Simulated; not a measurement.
A set of 12 reactions (hydrogenolysis), with CCSD(T)/CBS values in kJ/mol:

```
                                                  reaction      ΔE
       `[OH][Ga]1[CH2][S]1` + H₂ → `[CH2]1[S][GaH]1` + H₂O     9.8
                           `CBC(C)=S` + H₂ → `CBC=S` + CH₄   -35.4
`F[CH2][GeH]1[O][SiH2]1` + H₂ → `[O]1[SiH2][GeH2]1` + `CF`   -44.4
                       `FB[SiH2]S` + H₂ → `FB[SiH3]` + H₂S    35.6
     `O[SiH2][Si](O)(F)F` + H₂ → `O[Si](F)(F)[SiH3]` + H₂O    53.6
                         `CC1C=C1F` + H₂ → `CC1C=C1` + H–F  -118.3
          `[F][Zn][BH][SiH3]` + H₂ → `[BH2][Zn][F]` + SiH₄   -28.0
                  `B[Si](F)(F)F` + H₂ → `B[SiH](F)F` + H–F   143.4
                       `C=C=C(C)Cl` + H₂ → `C=C=CCl` + CH₄   -49.3
               `C=C1CC1(F)[SiH3]` + H₂ → `C=C1CC1F` + SiH₄   -24.1
                           `O=CB(F)F` + H₂ → `O=CBF` + H–F   129.8
   `[CH3][SnH]([CH3])[OH]` + H₂ → `[CH3][SnH2][CH3]` + H₂O     9.9
```

Computed with an electronic-structure code on PBE0-D4/def2-TZVP structures; ΔE is electronic, products minus reactants. CCSD(T)/CBS adds triple-zeta CCSD(T) − MP2 to the extrapolated MP2 energy (def2 sets, frozen cores). This one scheme is used for every species. DFT in def2-TZVPP. B3LYP here is the variant with VWN-RPA as its local correlation; programs differ in this. Elements past krypton have def2 core potentials. For Ga, Ge, Sn outer-core shells are correlated without core-valence functions, which leaves a few kJ/mol of doubt a bond. Scalar relativity is left out up to krypton. One conformer a species, not always the lowest. Close contacts that the SMILES don't draw, and that count in the energies: S···B 2.24 Å in `CBC(C)=S`.

Question: Give the mean, mean absolute and largest difference (level minus CCSD(T)/CBS, kJ/mol) for: r2SCAN-D4, PBE0-D4, B3LYP-D4, ωB97X-V, B2PLYP, PBE, PBE0, B3LYP, HF/def2-TZVPP, MP2/def2-TZVPP, SCS-MP2/def2-TZVPP, CCSD(T)/def2-TZVPP, MP2/def2-QZVPP, CCSD/CBS(def2). (An estimate is asked.)

Answer: the program gave:
| level | mean | mean absolute | largest |
| --- | --- | --- | --- |
| r2SCAN-D4 | 6.7 | 6.7 | 22.1 |
| PBE0-D4 | 0.0 | 5.4 | 14.3 |
| B3LYP-D4 | 1.9 | 3.7 | 17.2 |
| ωB97X-V | 0.5 | 3.8 | 16.1 |
| B2PLYP | -1.3 | 5.5 | 10.7 |
| PBE | 1.1 | 6.3 | 24.8 |
| PBE0 | -3.5 | 6.7 | 13.6 |
| B3LYP | -4.5 | 8.2 | 16.1 |
| HF/def2-TZVPP | -15.8 | 16.1 | -32.1 |
| MP2/def2-TZVPP | 3.6 | 4.2 | 9.6 |
| SCS-MP2/def2-TZVPP | 0.0 | 3.8 | -10.6 |
| CCSD(T)/def2-TZVPP | -1.1 | 3.2 | -5.8 |
| MP2/def2-QZVPP | 4.3 | 5.1 | 7.6 |
| CCSD/CBS(def2) | -4.1 | 4.1 | -5.9 |

The largest T1 diagnostic in the set is 0.019, for `CBC=S` (customary mark 0.02).

CCSD(T)/CBS is a level of theory with its own doubt, and the functionals carry their triple-zeta basis error, so these figures describe this set and don't rank the functionals.

Wall-clock times of runs on species here (2 to 13 atoms): PBE0-D4/def2-TZVPP single point (31 runs), 0.05 to 4.6 s each on 2 to 4 threads; r2SCAN-D4/def2-TZVPP single point (31 runs), 0.2 to 7 s each on 2 to 4 threads; wB97X-V/def2-TZVPP single point (31 runs), 0.15 to 12 s each on 2 to 4 threads; PBE0-D4/def2-TZVP relaxation (31 runs), 0.15 to 74 s each on 2 to 4 threads, plus one NVIDIA H100 GPU for one of the runs; MP2/def2-QZVPP single point (20 runs), 6 to 38 s each on 2 to 4 threads; PBE0-D4/def2-TZVP vibrational analysis (27 runs), 0.15 s to 4.7 min each on 2 to 4 threads, plus one NVIDIA H100 GPU for one of the runs. They ran on various AMD EPYC, Arm Neoverse and Intel Xeon processors (where recorded). Some hosts and some GPUs were shared, so the times are rough. The program was a development build.
